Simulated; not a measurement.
An input meant for B(NH2)3 (BN₃H₆) (charge 0, singlet).

```yaml
crystal:
  periodic: [false, false, false]
  atoms:
    - {symbol: B, position_ang: [-0.004092, 0.000080, -0.015138]}
    - {symbol: N, position_ang: [1.429803, -0.009715, -0.129648]}
    - {symbol: H, position_ang: [1.974050, -0.858274, 0.010122]}
    - {symbol: H, position_ang: [1.987410, 0.832324, -0.002858]}
    - {symbol: N, position_ang: [-0.726756, 1.243876, -0.084647]}
    - {symbol: H, position_ang: [-1.700542, 1.303707, 0.206600]}
    - {symbol: H, position_ang: [-0.251856, 2.142067, -0.018206]}
    - {symbol: N, position_ang: [-0.726161, -1.238921, 0.146988]}
    - {symbol: H, position_ang: [-0.264170, -2.130126, -0.028830]}
    - {symbol: H, position_ang: [-1.717676, -1.285018, -0.084385]}
basis:
  gaussian: {orbitals: 6-31G, fitting: {mean_field: def2-universal-jkfit}}
total_charge: -1
magnetization: {spin_polarized: true, initial_magnetization: 2}
hamiltonian: {xc: {name: BLYP}}
scf: {omitted_lower_state_checks: [starts]}
output: {forces: true}
```

```sh
$ dft run in.yaml --threads 2 --pin off --events-out ev --progress --plain --max-ram 4352MiB
```

(1) Predict how the program answers.

Results:

(1) The input was rejected before any iteration. The number of unpaired electrons doesn't fit the electron count.
```
Error: a molecule whose nuclei and cores have a total charge of 32 cannot have a net charge of -1 together with 2 unpaired electrons
```

Timing: the run behind this (10 atoms in its input) lasted 0.05 s of wall time on 2 threads of Arm Neoverse V2. The host was shared, and the program was a development build.
